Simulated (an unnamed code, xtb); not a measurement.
Molecule: GeH₂, charge 0, multiplicity 1. SMILES: [GeH2]

Atoms: Ge1, H2, H3. Bonds: Ge1-H2, Ge1-H3.

Optimised bond lengths (Å) and angles (degrees) at several levels: GFN-FF with xtb; GFN1-xTB with xtb; GFN2-xTB with xtb; B3LYP-D3(BJ)/def2-TZVP with the unnamed code; wB97X-V/def2-TZVP with the unnamed code.

| coordinate | GFN-FF | GFN1-xTB | GFN2-xTB | B3LYP-D3(BJ)/def2-TZVP | wB97X-V/def2-TZVP |
|---|---|---|---|---|---|
| Ge1-H2 | 1.497 | 1.541 | 1.608 | 1.599 | 1.586 |
| H2-Ge1-H3 | 91.1 | 90.4 | 86.4 | 90.7 | 91.3 |
